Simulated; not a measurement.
Calculated with an electronic-structure code (gas phase, PBE0-D4/def2-TZVP geometries, no zero-point term in ΔE). CCSD(T)/CBS adds triple-zeta CCSD(T) − MP2 to the extrapolated MP2 energy (def2 sets, frozen cores). This one scheme is used for every species. DFT in def2-TZVPP. Each species was taken in one conformer, which may not be the lowest.

`B[SiH](F)CC` + CH₄ → `B[SiH](C)CC` + H–F  (formal exchange of groups at the Si–F bond)

`B[SiH](F)CC`:

```xyz
13

B     1.597   -2.014    0.241
Si    0.535   -0.389    0.743
F    -0.495   -0.686    1.948
C    -0.444    0.301   -0.695
C    -1.272    1.532   -0.330
H     2.407   -1.926   -0.637
H     1.476   -3.079    0.768
H     1.473    0.658    1.251
H     0.272    0.536   -1.492
H    -1.090   -0.488   -1.094
H    -1.835    1.903   -1.190
H    -1.988    1.306    0.463
H    -0.636    2.346    0.026
```

CH₄:

Cartesian coordinates in Å:
```
C 0.000 0.000 0.000
H 0.115 -0.971 0.482
H 0.964 0.506 -0.031
H -0.709 0.604 0.565
H -0.370 -0.140 -1.015
```

`B[SiH](C)CC`:

Cartesian coordinates in Å:
```
B 1.709 0.070 -1.313
Si 0.383 0.561 0.115
C -0.318 2.293 -0.091
C -1.002 -0.697 0.343
C -0.508 -2.104 0.664
H 1.885 -1.059 -1.672
H 2.412 0.901 -1.814
H 1.232 0.535 1.357
H -0.930 2.363 -0.994
H 0.483 3.030 -0.171
H -0.947 2.565 0.761
H -1.662 -0.334 1.138
H -1.611 -0.707 -0.569
H 0.141 -2.489 -0.126
H -1.337 -2.807 0.780
H 0.069 -2.119 1.592
```

H–F:

```xyz
2

F     0.242   -0.091   -0.381
H    -0.242    0.091    0.381
```

Question: Is it downhill or uphill in electronic energy at CCSD(T)/CBS, and by how much? (Best estimate.)

Answer: The calculation gave: Uphill: ΔE = +141.4 kJ/mol.

Question: What do these levels give: PBE-D4, PBE0-D4, ωB97M-V, B2PLYP, r2SCAN, PBE0, MP2/def2-TZVPP, SCS-MP2/def2-TZVPP, CCSD(T)/def2-TZVPP, HF/def2-QZVPP, SCS-MP2/def2-QZVPP, MP2/CBS(def2)? (Estimate.)

Answer: The calculation gave: PBE-D4 135.3, PBE0-D4 136.1, ωB97M-V 146.0, B2PLYP 154.0, r2SCAN 150.7, PBE0 140.8, MP2/def2-TZVPP 140.9, SCS-MP2/def2-TZVPP 148.1, CCSD(T)/def2-TZVPP 141.9, HF/def2-QZVPP 171.8, SCS-MP2/def2-QZVPP 148.2, MP2/CBS(def2) 140.4 kJ/mol.

Largest T1 diagnostic among the species: 0.011.

In def2-TZVPP, CCSD(T) changes the Hartree–Fock value by −28.4 kJ/mol (the triples alone add −3.5 kJ/mol) and MP2 changes it by −29.4 kJ/mol. The D4 term adds −8.1 kJ/mol with B3LYP and −4.7 kJ/mol with PBE0; it sums over pairs of atoms, weighted by their polarisabilities, and B3LYP, whose exchange is more repulsive, gets the larger term.

B3LYP here is the variant with VWN-RPA as its local correlation; programs differ in this.

Wall times of runs on species here (2 to 16 atoms): B97M-V/def2-TZVPP single point (2 runs), 0.45 to 1 s each on 2 threads; PBE0-D4/def2-TZVP vibrational analysis (2 runs), 1.2 to 1.7 s each on 2 threads; PBE0-D4/def2-TZVPP single point (4 runs), 0.15 to 2.8 s each on 2 to 4 threads; wB97M-V/def2-TZVPP single point (4 runs), 0.55 to 11 s each on 2 to 4 threads; PBE0-D4/def2-TZVP relaxation (4 runs), 0.76 to 90 s each on 2 to 4 threads; CCSD(T)/def2-TZVPP single point (4 runs), 0.25 s to 9.3 min each on 2 to 4 threads. They ran on AMD EPYC 9R14 or Arm Neoverse V2 (where recorded). Some hosts were shared with other jobs. The program was a development build.
